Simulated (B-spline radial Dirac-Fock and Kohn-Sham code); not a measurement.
**How the binding energies of Cm⁹⁰⁺ add up**

System: curium as Cm⁹⁰⁺, 1s2 2s2 2p2; nuclear rms radius 5.8153 fm (A = 247).

Model: Dirac-Fock energy differences between relaxed states, corrected for Breit and QED terms. Program: a radial finite-basis atomic code. Correlation and solid-state effects are left out. Energies are counted from the vacuum level.

All terms are in eV, carry their sign (relaxation lowers the binding energy) and add up to the binding energy; ⟨r⟩ is the mean radius of the orbital in the initial state.

```tsv
subshell	−ε (Koopmans)	relaxation	Breit	self-energy	vacuum polarisation	binding energy	⟨r⟩ (bohr)
1s	141253.0	-14.93	-458.47	-411.58	109.42	140477.5	0.013
2s	35202.1	-1.43	-55.47	-74.09	19.02	35090.2	0.051
2p	31395.8	-1.51	-52.65	-9.20	0.83	31333.3	0.051
```

For the deepest level, K (1s), the Breit terms make up -0.326 % of the binding energy, QED -0.215 % and orbital relaxation -0.011 %.

Going to the tabulated ground configuration of the next ion removes an electron from L2,3 (2p), computed at 31333.3 eV. NIST lists 34600 ± 300 eV as the ionisation energy of this species (theoretical), +3266.70 eV from the computed value. Where a p, d or f shell is open in either ion the computed value averages over both j values and all terms, while the table refers to the lowest levels; that difference holds spin-orbit splitting (largest in heavy or highly charged ions), term energies where several electrons share open shells, and correlation, and it can reach 10 % or more.
